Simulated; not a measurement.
All-electron atom: Rn+ in [Hg] 6p5.

All-electron calculation, scalar-relativistic Kohn-Sham, r2SCAN, spin-unpolarised, spherical densities, finite nucleus; meta-GGA in the generalised Kohn-Sham scheme; Fermi nuclear charge, rms radius 5.6915 fm. Program: a radial shooting solver on a logarithmic mesh with Libxc functionals.

Energy parts (Ry):
| part | energy |
|---|---|
| total | -47099.5326 |
| kinetic | 53973.9611 |
| electron-nucleus | -118078.3489 |
| Hartree | 17844.4151 |
| exchange-correlation | -839.5598 |

Orbitals (lengths in bohr, moments of r in powers of bohr; r(90%) holds 90 % of the orbital's charge):
| orbital | occ. | eigenvalue (Ry) | <r> | r(90%) | <r^2> |
|---|---|---|---|---|---|
| 1s | 2 | -7252.736 | 0.01504 | 0.0277 | 0.0003154 |
| 2s | 2 | -1323.730 | 0.06324 | 0.0985 | 0.004752 |
| 2p | 6 | -1122.724 | 0.05800 | 0.0948 | 0.004120 |
| 3s | 2 | -326.1402 | 0.1630 | 0.239 | 0.03043 |
| 3p | 6 | -269.0744 | 0.1659 | 0.248 | 0.03194 |
| 3d | 10 | -214.1913 | 0.1506 | 0.233 | 0.02653 |
| 4s | 2 | -78.85626 | 0.3565 | 0.510 | 0.1434 |
| 4p | 6 | -60.09735 | 0.3813 | 0.551 | 0.1650 |
| 4d | 10 | -39.35572 | 0.3986 | 0.591 | 0.1830 |
| 4f | 14 | -16.79061 | 0.4073 | 0.639 | 0.1964 |
| 5s | 2 | -15.76823 | 0.7711 | 1.09 | 0.6650 |
| 5p | 6 | -10.30071 | 0.8715 | 1.25 | 0.8538 |
| 5d | 10 | -4.17319 | 1.075 | 1.59 | 1.324 |
| 6s | 2 | -2.31161 | 1.851 | 2.67 | 3.849 |
| 6p | 5 | -1.19619 | 2.339 | 3.42 | 6.183 |

The highest occupied level is 6p at -16.275 eV. The density falls to 0.001 e/bohr^3 at r = 4.25 bohr. Summed over all electrons, <r^2> = 64.71 bohr^2, which gives a Langevin (diamagnetic) susceptibility term of -51.3 x 10^-6 cm^3/mol. The electron density at the nucleus is 4.092e+06 e/bohr^3 (large components only).

The calculation behind this took 0.16 s of wall time on one thread (processor not recorded).
